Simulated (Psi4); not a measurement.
ClSi, charge +1, singlet, at a GFN2-xTB geometry (a state made from the parent by changing its charge); CAM-B3LYP/cc-pVTZ run with Psi4.

Here is a job for Psi4.
```
memory 2 GB

molecule {
1 1
  Si   -0.00000000   -0.00000000   -1.05277662
  Cl    0.00000000    0.00000000    0.86699251
}

set basis cc-pvtz

energy('cam-b3lyp')
print_variables()
```

What does Psi4 print? Leave out banner, timings and long lists.


```
   => Loading Basis Set <=

    Name: CC-PVTZ
    Role: ORBITAL
    Keyword: BASIS

         ---------------------------------------------------------
                                   SCF
               by Justin Turney, Rob Parrish, Andy Simmonett
                          and Daniel G. A. Smith
                              RKS Reference
         ---------------------------------------------------------

  ==> Geometry <==

    Molecular point group: c2v
    Full point group: C_inf_v

    Geometry (in Angstrom), charge = 1, multiplicity = 1:

       Center              X                  Y                   Z               Mass
    ------------   -----------------  -----------------  -----------------  -----------------
         SI           0.000000000000     0.000000000000    -1.066507154663    27.976926534650
         CL           0.000000000000     0.000000000000     0.853261975337    34.968852682000

  Running in c2v symmetry.

  Rotational constants: A = ************  B =      0.29430  C =      0.29430 [cm^-1]
  Rotational constants: A = ************  B =   8822.75907  C =   8822.75907 [MHz]
  Nuclear repulsion =   65.603813589533047

  Charge       = 1
  Multiplicity = 1
  Electrons    = 30
  Nalpha       = 15
  Nbeta        = 15

  ==> Algorithm <==

  SCF Algorithm Type is DF.
  DIIS enabled.
  MOM disabled.
  Fractional occupation disabled.
  Guess Type is SAD.
  Energy threshold   = 1.00e-06
  Density threshold  = 1.00e-06
  Integral threshold = 1.00e-12

  ==> Primary Basis <==

  Basis Set: CC-PVTZ
    Blend: CC-PVTZ
    Number of shells: 24
    Number of basis functions: 68
    Number of Cartesian functions: 78
    Spherical Harmonics?: true
    Max angular momentum: 3

  ==> DFT Potential <==

   => LibXC <=

    Version 7.1.2
    S. Lehtola, C. Steigemann, M. J. T. Oliveira, and M. A. L. Marques,  SoftwareX 7, 1–5 (2018) (10.1016/j.softx.2017.11.002)

   => Composite Functional: CAM-B3LYP <=

    CAM-B3LYP Hyb-GGA Exchange-Correlation Functional

    T. Yanai, D. P. Tew, and N. C. Handy,  Chem. Phys. Lett. 393, 51 (2004) (10.1016/j.cplett.2004.06.011)

    Deriv               =              1
    GGA                 =           TRUE
    Meta                =          FALSE

    Exchange Hybrid     =           TRUE
    MP2 Hybrid          =          FALSE

   => Exchange Functionals <=

    0.3500         Becke 88 [omega = 0.3300]
    0.4600   Short-range recipe for B88 functional - erf [omega = 0.3300]

   => Exact (HF) Exchange <=

    0.4600            HF,LR [omega = 0.3300]
    0.1900               HF

   => Correlation Functionals <=

    0.1900   Vosko, Wilk & Nusair (VWN5)
    0.8100   Lee, Yang & Parr

   => LibXC Density Thresholds  <==

    XC_HYB_GGA_XC_CAM_B3LYP:  1.00E-14

   => Molecular Quadrature <=

    Radial Scheme          =       TREUTLER
    Pruning Scheme         =           NONE
    Nuclear Scheme         =       TREUTLER

    Blocking Scheme        =         OCTREE
    BS radius alpha        =              1
    Pruning alpha          =              1
    Radial Points          =             75
    Spherical Points       =            302
    Total Points           =          41887
    Total Blocks           =            386
    Max Points             =            254
    Max Functions          =             68
    Weights Tolerance      =       1.00E-15

   => Loading Basis Set <=

    Name: (CC-PVTZ AUX)
    Role: JKFIT
    Keyword: DF_BASIS_SCF

  ==> Integral Setup <==

  SCF_SUBTYPE=INCORE selected. In-core MEM_DF algorithm will be used.
  Using in-core AOs.

  ==> MemDFJK: Density-Fitted J/K Matrices <==

    J tasked:                   Yes
    K tasked:                   Yes
    wK tasked:                  Yes
    Omega:                3.300E-01
    Algorithm:                 Core
    Schwarz Cutoff:           1E-12
    Mask sparsity (%):       0.0000
    Fitting Condition:        1E-10

   => Auxiliary Basis Set <=

  Basis Set: (CC-PVTZ AUX)
    Blend: CC-PVTZ-JKFIT
    Number of shells: 74
    Number of basis functions: 242
    Number of Cartesian functions: 290
    Spherical Harmonics?: true
    Max angular momentum: 4

  Minimum eigenvalue in the overlap matrix is 4.3161068443E-03.
  Reciprocal condition number of the overlap matrix is 1.1679629859E-03.
    Using symmetric orthogonalization.

  ==> Pre-Iterations <==

  SCF Guess: Superposition of Atomic Densities via on-the-fly atomic UHF (no occupation information).

   -------------------------
    Irrep   Nso     Nmo
   -------------------------
     A1        30      30
     A2         6       6
     B1        16      16
     B2        16      16
   -------------------------
    Total      68      68
   -------------------------

  ==> Iterations <==

                           Total Energy        Delta E     RMS |[F,P]|

   @DF-RKS iter SAD:  -749.45144094601869   -7.49451e+02   0.00000e+00
   @DF-RKS iter   1:  -749.42499862874968    2.64423e-02   5.48695e-03 DIIS/ADIIS
   @DF-RKS iter   2:  -749.43044172531086   -5.44310e-03   3.54427e-03 DIIS/ADIIS
   @DF-RKS iter   3:  -749.43830149515463   -7.85977e-03   1.16338e-03 DIIS/ADIIS
   @DF-RKS iter   4:  -749.43924512660601   -9.43631e-04   6.97304e-05 DIIS
   @DF-RKS iter   5:  -749.43924919307051   -4.06646e-06   1.49856e-05 DIIS
   @DF-RKS iter   6:  -749.43924943314641   -2.40076e-07   5.19271e-06 DIIS
   @DF-RKS iter   7:  -749.43924946412233   -3.09759e-08   1.60288e-06 DIIS
   @DF-RKS iter   8:  -749.43924946783909   -3.71676e-09   1.35356e-07 DIIS
  Energy and wave function converged.

  ==> Post-Iterations <==

   Electrons on quadrature grid:
      Ntotal   =   30.0000002436 ; deviation = 2.436e-07

    Orbital Energies [Eh]
    ---------------------

    Doubly Occupied:

[...]
    Virtual:

[...]
    Final Occupation by Irrep:
             A1    A2    B1    B2
    DOCC [     9,    0,    3,    3 ]
    NA   [     9,    0,    3,    3 ]
    NB   [     9,    0,    3,    3 ]

  @DF-RKS Final Energy:  -749.43924946783909

   => Energetics <=

    Nuclear Repulsion Energy =             65.6038135895330470
    One-Electron Energy =               -1158.1331351837075090
    Two-Electron Energy =                 380.4832804777107071
    DFT Exchange-Correlation Energy =     -37.3932083513753071
    Empirical Dispersion Energy =           0.0000000000000000
    VV10 Nonlocal Energy =                  0.0000000000000000
    Total Energy =                       -749.4392494678390904

Computation Completed

Properties will be evaluated at   0.000000,   0.000000,   0.000000 [a0]

Properties computed using the SCF density matrix

 Multipole Moments:

 ------------------------------------------------------------------------------------
     Multipole            Electronic (a.u.)      Nuclear  (a.u.)        Total (a.u.)
 ------------------------------------------------------------------------------------

 L = 1.  Multiply by 2.5417464519 to convert [e a0] to [Debye]
 Dipole X            :          0.0000000            0.0000000            0.0000000
 Dipole Y            :          0.0000000            0.0000000            0.0000000
 Dipole Z            :         -0.4591744           -0.8043555           -1.2635298
 Magnitude           :                                                    1.2635298

 ------------------------------------------------------------------------------------

  Variable Map:
  ----------------------------------------------------------------------------
[...]
  Array Variable Map:
  ----------------------------------------------------------------------------
[...]
[...]
```
